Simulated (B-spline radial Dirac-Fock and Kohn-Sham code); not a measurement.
Compton profile of Np⁷³⁺

System: the Np⁷³⁺ ion, [Ar] 3d2.

Level of theory: the impulse approximation on Dirac-Fock densities; an atomic code on a B-spline grid. pz is in atomic units of momentum; subshell profiles are per electron, for a selection of subshells; open shells are spread over both j values by their weights.

```tsv
pz	J total	J 2s1/2	J 3p1/2	J 3d3/2	J 3d5/2
0	0.5013	0.0260	0.0312	0.0220	0.0227
0.8	0.5002	0.0259	0.0312	0.0220	0.0227
1	0.4996	0.0259	0.0312	0.0220	0.0227
1.2	0.4989	0.0258	0.0312	0.0220	0.0227
1.4	0.4980	0.0258	0.0312	0.0220	0.0227
1.6	0.4970	0.0258	0.0312	0.0220	0.0227
1.8	0.4959	0.0257	0.0312	0.0220	0.0227
2	0.4946	0.0257	0.0312	0.0220	0.0227
2.5	0.4909	0.0255	0.0311	0.0220	0.0227
3	0.4864	0.0253	0.0311	0.0220	0.0227
4	0.4748	0.0248	0.0309	0.0220	0.0227
5	0.4601	0.0242	0.0305	0.0220	0.0227
7	0.4221	0.0226	0.0288	0.0219	0.0225
10	0.3513	0.0196	0.0240	0.0212	0.0217
15	0.2361	0.0140	0.0131	0.0177	0.0178
20	0.1595	0.00892	0.00521	0.0122	0.0120
30	0.08673	0.00281	0.00136	0.00403	0.00368
40	0.05045	0.000942	0.00127	0.00112	0.000948
60	0.01898	0.000629	0.000597	0.000100	7.36e-05
100	0.004708	0.000347	8.38e-05	2.63e-06	1.44e-06
```

J(0) = 0.5013. The 3p3/2 subshell gives the largest part, 27 %.

Mean momentum ⟨p⟩ by subshell (a.u.): 1s1/2 114, 2s1/2 40.8, 2p1/2 52.7, 2p3/2 42.3, 3s1/2 21.6, 3p1/2 25.4, 3p3/2 22.4, 3d3/2 26.7, 3d5/2 25.8.

Values without a named source are computed, but for edge energies of neutral atoms, which are taken from tables.
